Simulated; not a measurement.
`CB(F)CI` + SiH₄ → `CB(F)C[SiH3]` + HI  (formal exchange of groups at a C–I bond)

Gas-phase electronic energies from the program, PBE0-D4/def2-TZVP geometries. CCSD(T)/CBS is the MP2 limit (def2-TZVPP, def2-QZVPP) plus CCSD(T) − MP2 in def2-TZVPP, frozen cores. This one scheme is used for every species. DFT in def2-TZVPP. B3LYP here is the variant with VWN-RPA as its local correlation; programs differ in this. HSE06 is defined as in plane-wave codes. def2 core potentials past Kr. For I outer-core shells are correlated without core-valence functions, which leaves a few kJ/mol of doubt a bond. One conformer a species, not always the lowest.

| level | ΔE (kcal/mol) | difference from CCSD(T)/CBS |
| --- | --- | --- |
| PBE-D4 | -11.0 | -0.9 |
| revPBE-D4 | -10.6 | -0.5 |
| r2SCAN-D4 | -12.0 | -1.9 |
| B97M-V | -12.7 | -2.6 |
| B3LYP-D4 | -10.6 | -0.5 |
| r2SCANh-D4 | -12.2 | -2.1 |
| HSE06-D4 | -11.9 | -1.8 |
| BHLYP-D4 | -11.2 | -1.1 |
| PBE-QIDH | -11.9 | -1.8 |
| r2SCAN | -11.9 | -1.8 |
| PBE0 | -12.0 | -1.9 |
| B3LYP | -10.9 | -0.8 |
| CAM-B3LYP | -12.4 | -2.3 |
| CCSD/def2-SVP | -12.8 | -2.7 |
| MP2/def2-TZVPP | -10.3 | -0.2 |
| MP2/def2-QZVPP | -9.9 | 0.2 |
| CCSD(T)/CBS | -10.1 | 0 |

Largest T1 diagnostic among the species: 0.012.

At CCSD(T), def2-SVP lies −2.3 kcal/mol from the extrapolated value and def2-TZVPP −0.6 kcal/mol. Leaving LDA and LC-ωPBE aside and taking each functional with its dispersion term where it has one, the values, not all of them listed here, spread over 3.1 kcal/mol, from B97M-V to BLYP-D4. LDA lies −1.9 kcal/mol from PBE without D4.

CCSD(T)/CBS has its own doubt, a few kJ/mol and more with outer-core shells, so smaller differences from it don't rank the levels.

Wall times of runs on species here (2 to 13 atoms): BLYP-D4/def2-TZVPP single point (4 runs), 0.3 to 1.2 s each; CCSD(T)/def2-SVP single point (4 runs), 0.15 to 4.4 s each; B97M-V/def2-TZVPP single point (4 runs), 0.9 to 3.9 s each; PBE0-D4/def2-TZVP vibrational analysis (4 runs), 3.6 to 99 s each. They ran on 2 to 4 threads of Intel Xeon 6975P-C or Intel Xeon Platinum 8581C (where recorded). Some hosts were shared, and the program was a development build.
